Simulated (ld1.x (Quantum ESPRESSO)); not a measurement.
How hard is this Cl (Z = 17) PAW potential?

ld1.x (Quantum ESPRESSO) 7.5 input, shortened:

```
&input
   title='Cl', zed=17., rel=1, dft='PBESOL', iswitch=3,
   config='[Ne] 3s2 3p4.5'
 /
 &inputp
   pseudotype=3, lpaw=.true., tm=.true., lloc=-2, rcloc=0.90,
   nlcc=.true., new_core_ps=.true., rcore=0.80,
   which_augfun='BESSEL', rmatch_augfun=0.75
 /
4
3S  1  0   2.00   0.00  0.85  1.15  0.0
3S  1  0   0.00   3.00  0.85  1.15  0.0
3P  2  1   4.50   0.00  0.95  1.15  0.0
3P  2  1   0.00   4.25  0.95  1.15  0.0
 &test
   configts(1)='3s2 3p4.5'
 /
```

The pseudo-atom Hamiltonian at the reference potential is diagonalised in spherical Bessel functions j_l(qr) that vanish at 20 bohr, with q² up to the cutoff. All-electron valence levels (Ry): 3s -1.9191, 3p -1.0120.

Q: How do the lowest levels (Ry) of each channel move with the cutoff, and are there ghosts?

A:

| cutoff (Ry) | s #1 | p #1 | d #1 | d #2 | f #1 | Σ f·Δε (mRy) |
| --- | --- | --- | --- | --- | --- | --- |
| 8 | -1.7891 | -0.9484 | -0.0271 | 0.0429 | 0.0412 | 549.8 |
| 12 | -1.8341 | -1.0022 | -0.0288 | 0.0396 | 0.0412 | 217.6 |
| 15 | -1.8594 | -1.0093 | -0.0295 | 0.0383 | 0.0412 | 134.8 |
| 21 | -1.9033 | -1.0099 | -0.0308 | 0.0361 | 0.0412 | 44.5 |
| 25 | -1.9118 | -1.0104 | -0.0311 | 0.0356 | 0.0412 | 25.3 |
| 35 | -1.9188 | -1.0120 | -0.0316 | 0.0347 | 0.0412 | 4.1 |
| 45 | -1.9190 | -1.0123 | -0.0318 | 0.0345 | 0.0412 | 2.3 |
| 50 | -1.9192 | -1.0123 | -0.0318 | 0.0345 | 0.0412 | 1.8 |
| 60 | -1.9195 | -1.0123 | -0.0318 | 0.0344 | 0.0412 | 1.2 |
| 70 | -1.9196 | -1.0124 | -0.0318 | 0.0344 | 0.0412 | 0.7 |
| 90 | -1.9196 | -1.0125 | -0.0318 | 0.0344 | 0.0412 | 0.4 |
| 400 | -1.9197 | -1.0125 | -0.0318 | 0.0344 | 0.0412 | 0.0 |

Result: no extra level below or beside the all-electron valence levels (s, p, d, f tested); 10 mRy is reached at 30 Ry and 1 mRy at 70 Ry.

Test run stopped at test 3 of 7 (negative rho).

The calculation behind this needed 0.81 s (wall time) on one thread (processor not recorded).
